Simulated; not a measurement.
Species: Kr4+. Configuration: [Ar] 3d10 4s2 4p2 (the NIST ground configuration).

All-electron calculation, Dirac Kohn-Sham, LDA (Slater exchange, Perdew-Wang correlation), spin-unpolarised, spherical densities, finite nucleus; open shells fill j = l - 1/2 first; Fermi nuclear charge, rms radius 4.1884 fm. Program: a radial shooting solver on a logarithmic mesh with Libxc functionals.

Energy parts (hartree):
total: -2782.40971
kinetic: 2856.64339
electron-nucleus: -6661.00932
Hartree: 1113.33600
exchange-correlation: -91.37978

Orbitals (lengths in bohr, moments of r in powers of bohr; r(90%) holds 90 % of the orbital's charge):
| orbital | occ. | eigenvalue (hartree) | r(90%) | <r^2> | <1/r> | small-component weight |
|---|---|---|---|---|---|---|
| 1s1/2 | 2 | -521.4109 | 0.0743 | 0.002324 | 36.72 | 1.70e-02 |
| 2s1/2 | 2 | -70.48642 | 0.284 | 0.03975 | 8.216 | 3.38e-03 |
| 2p1/2 | 2 | -63.96282 | 0.258 | 0.03043 | 8.193 | 3.38e-03 |
| 2p3/2 | 4 | -61.98767 | 0.263 | 0.03186 | 7.908 | 3.30e-03 |
| 3s1/2 | 2 | -11.73533 | 0.790 | 0.3239 | 2.713 | 8.30e-04 |
| 3p1/2 | 2 | -9.42879 | 0.813 | 0.3328 | 2.602 | 7.81e-04 |
| 3p3/2 | 4 | -9.13659 | 0.829 | 0.3458 | 2.533 | 7.58e-04 |
| 3d3/2 | 4 | -5.09643 | 0.900 | 0.3718 | 2.292 | 6.41e-04 |
| 3d5/2 | 6 | -5.04805 | 0.906 | 0.3769 | 2.274 | 6.35e-04 |
| 4s1/2 | 2 | -2.68443 | 2.07 | 2.302 | 0.9409 | 1.65e-04 |
| 4p1/2 | 2 | -2.10508 | 2.32 | 2.834 | 0.8400 | 1.37e-04 |
| 4p3/2 | 0 | -2.06809 | 2.35 | 2.919 | 0.8251 | 1.34e-04 |

The highest occupied level is 4p1/2 at -57.282 eV. For comparison, the ionisation energy in NIST's Atomic Spectra Database is 64.7 eV (semi-empirical). In exact Kohn-Sham theory the highest level is minus the ionisation energy, but local and semilocal functionals leave it too shallow, through self-interaction and a potential that decays too fast; potentials with the right tail come closer. The electron density at the nucleus is 4.92e+04 e/bohr^3.

Beside tabulated values, note that spin-unpolarised runs miss the spin-polarisation part of the exchange energy of open shells.

The calculation behind this took 0.08 s of wall time on one thread (processor not recorded).
